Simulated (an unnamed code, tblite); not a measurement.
Species of one formula, C5H15NSi (singlet), each relaxed with PBE-D4/def2-SVP in the unnamed code.

The xTB rows come from tblite. Correlated methods freeze 11 core orbitals.

Other spin states weren't relaxed.

A: SiHMe2(NHiPr) (C₅H₁₅NSi)

```xyz
22

C     1.981    0.422    1.931
C    -0.493    2.176    1.385
C    -0.195   -0.735   -1.533
C    -1.691   -0.405   -1.682
C     0.017   -2.176   -1.054
N     0.523    0.221   -0.679
Si    0.313    0.496    1.044
H    -0.579   -0.602    1.567
H     2.671    1.199    1.537
H     2.462   -0.564    1.775
H     1.871    0.590    3.022
H    -1.505    2.231    0.934
H     0.114    3.001    0.955
H    -0.589    2.369    2.474
H     0.860    1.030   -1.209
H     0.266   -0.660   -2.544
H    -2.208   -0.495   -0.703
H    -2.196   -1.089   -2.396
H    -1.830    0.634   -2.043
H    -0.431   -2.332   -0.050
H    -0.458   -2.900   -1.747
H     1.098   -2.409   -0.985
```

B: SiH2Me(NEt2) (C5H15NSi)

```csv
atom,x (Å),y (Å),z (Å)
C1,2.232,-1.677,0.627
C2,-0.228,1.380,0.566
C3,0.920,2.130,-0.122
C4,-0.956,-0.329,-1.083
C5,-2.485,-0.227,-1.074
N6,-0.339,-0.030,0.207
Si7,0.450,-1.287,1.135
H8,0.443,-0.837,2.574
H9,-0.365,-2.548,0.981
H10,2.645,-2.504,1.242
H11,2.888,-0.792,0.757
H12,2.283,-1.987,-0.437
H13,-0.105,1.452,1.669
H14,-1.190,1.897,0.343
H15,1.903,1.695,0.154
H16,0.833,2.086,-1.227
H17,0.927,3.202,0.168
H18,-0.541,0.335,-1.879
H19,-0.665,-1.358,-1.389
H20,-2.919,-0.942,-0.346
H21,-2.824,0.791,-0.789
H22,-2.906,-0.448,-2.077
```

C: SiH2Me(NHtBu) (C₅H₁₅NSi)

```tsv
atom	x (Å)	y (Å)	z (Å)
C1	-1.3732	2.8334	1.1073
C2	0.4938	-0.7526	-0.5202
C3	-0.4566	-1.8785	-0.0820
C4	0.7197	-0.8339	-2.0413
C5	1.8440	-0.8976	0.2156
N6	-0.1305	0.5464	-0.2170
Si7	-1.1106	0.9661	1.1732
H8	-2.4392	0.2558	1.1195
H9	-0.4972	0.6054	2.5139
H10	-2.0431	3.1592	1.9286
H11	-1.8370	3.1335	0.1459
H12	-0.4145	3.3805	1.2182
H13	0.4256	1.3260	-0.5837
H14	-0.0246	-2.8691	-0.3266
H15	-0.6319	-1.8567	1.0146
H16	-1.4376	-1.7877	-0.5896
H17	-0.2425	-0.7272	-2.5802
H18	1.1858	-1.7977	-2.3310
H19	1.3942	-0.0198	-2.3823
H20	1.6995	-0.8368	1.3136
H21	2.5383	-0.0840	-0.0813
H22	2.3379	-1.8647	-0.0152
```

D: SiMe3(NHEt) (C₅H₁₅NSi)

| atom | x (Å) | y (Å) | z (Å) |
| --- | --- | --- | --- |
| C1 | 0.973 | -0.864 | -1.488 |
| C2 | -1.698 | 0.641 | -1.409 |
| C3 | 0.973 | 2.194 | -1.011 |
| C4 | -0.702 | -0.653 | 1.789 |
| C5 | 0.253 | -1.775 | 2.214 |
| N6 | -0.076 | 0.443 | 1.069 |
| Si7 | 0.045 | 0.582 | -0.677 |
| H8 | 0.461 | -1.829 | -1.288 |
| H9 | 2.008 | -0.946 | -1.096 |
| H10 | 1.033 | -0.742 | -2.590 |
| H11 | -1.661 | 0.739 | -2.514 |
| H12 | -2.270 | 1.499 | -1.002 |
| H13 | -2.268 | -0.284 | -1.181 |
| H14 | 0.446 | 3.061 | -0.563 |
| H15 | 1.062 | 2.375 | -2.101 |
| H16 | 2.001 | 2.164 | -0.595 |
| H17 | 0.634 | 0.934 | 1.621 |
| H18 | -1.231 | -0.268 | 2.694 |
| H19 | -1.504 | -1.078 | 1.146 |
| H20 | 0.744 | -2.238 | 1.333 |
| H21 | -0.279 | -2.573 | 2.774 |
| H22 | 1.055 | -1.382 | 2.875 |

Estimate their order by electronic energy at PBE-QIDH/def2-TZVP, counted from the lowest.

D (0.0) < A (10.7) < C (16.8) < B (27.5), in kcal/mol.

Do the other levels pick the same lowest one?

Not GFN1-xTB, GFN2-xTB. Energies above each level's lowest (kcal/mol):

```tsv
level	A	B	C	D
GFN1-xTB	10.7	18.4	0.0	16.9
GFN2-xTB	11.7	5.6	0.0	17.9
HF/STO-3G	12.3	26.3	23.3	0.0
HF/def2-TZVP	10.1	25.7	16.9	0.0
PBE-D4/def2-SVP	9.5	22.7	15.1	0.0
PBE-D4/def2-TZVP	11.1	27.0	18.3	0.0
revPBE-D4/def2-TZVP	10.7	26.3	17.0	0.0
r2SCAN-D4/def2-TZVP	11.4	28.8	18.1	0.0
PBE0-D4/def2-SVP	9.7	23.7	15.4	0.0
PBE0-D4/def2-TZVP	11.0	27.5	18.0	0.0
ωB97X-V/def2-TZVP	10.3	26.4	16.3	0.0
PBE-QIDH/def2-TZVP	10.7	27.5	16.8	0.0
RPA@PBE/def2-TZVP	9.4	24.4	13.9	0.0
MP2/def2-TZVP	10.6	27.4	15.6	0.0
```
Point groups (tolerance 0.1 Å): A not assigned, B not assigned, C not assigned, D not assigned. From def2-SVP to def2-TZVP the PBE0 values move by up to 3.8 kcal/mol, so results in the small set are rough.

Run times (inputs of 22 atoms), wall time on Intel Xeon 6975P-C: PBE0-D4/def2-SVP single point in the unnamed code (4 runs), 1.6 s each on 4 threads; revPBE-D4/def2-TZVP single point in the unnamed code (4 runs), 2 to 2.1 s each on 4 threads; r2SCAN-D4/def2-TZVP single point in the unnamed code (4 runs), 3.4 to 3.6 s each on 4 threads; PBE0-D4/def2-TZVP single point in the unnamed code (4 runs), 3.5 to 4.4 s each on 4 threads; wB97X-V/def2-TZVP single point in the unnamed code (4 runs), 8 s each on 4 threads. The hosts were shared with other jobs. The unnamed code was a development build.
